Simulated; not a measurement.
Values are calculated unless marked as measured or tabulated.
Pa4+, configuration [Rn] 5f1. Level of theory: Dirac Kohn-Sham, LDA (Slater exchange, Perdew-Wang correlation), spin-unpolarised, spherical densities, finite nucleus; open shells are shared between the two j in proportion to 2j + 1; Fermi nuclear charge, rms radius 5.6995 fm (a radial shooting solver on a logarithmic mesh with Libxc functionals).

Radial electron density D(r) = 4 pi r^2 rho(r):

r (bohr),D(r) (e/bohr)
0.001792,44.90
0.002069,52.98
0.00239,62.02
0.002782,72.51
0.003213,83.17
0.00374,94.89
0.004319,106.0
0.004988,116.6
0.005807,126.4
0.006707,133.8
0.007746,138.5
0.009017,140.3
0.01041,138.8
0.01203,134.8
0.014,129.3
0.01617,124.8
0.01867,123.2
0.02174,126.7
0.02511,135.8
0.029,149.1
0.03376,163.9
0.03898,173.6
0.04502,175.1
0.05241,166.7
0.06053,153.5
0.07047,142.9
0.08138,143.1
0.09398,153.9
0.1094,167.2
0.1264,168.5
0.1459,152.6
0.1699,125.3
0.1962,106.5
0.2266,105.4
0.2638,116.7
0.3046,121.3
0.3518,108.6
0.4096,81.60
0.473,57.53
0.5463,43.97
0.636,38.73
0.7345,35.06
0.8482,28.86
0.9875,21.11
1.14,15.33
1.328,11.62
1.533,9.246
1.771,6.912
2.061,4.366
2.381,2.334
2.749,1.005
3.201,0.3168
3.696,0.08009
4.269,0.01492
4.97,0.001755
5.739,0.0001583

D(r) has 4 maxima, at r = 0.00902, 0.0429, 0.119, 0.297 bohr, and minima at 0.0184, 0.0757, 0.213 bohr, inside which lie 2.07, 10.95, 30.18 electrons.

The calculation behind this needed 0.24 s (wall time) on one thread (processor not recorded).
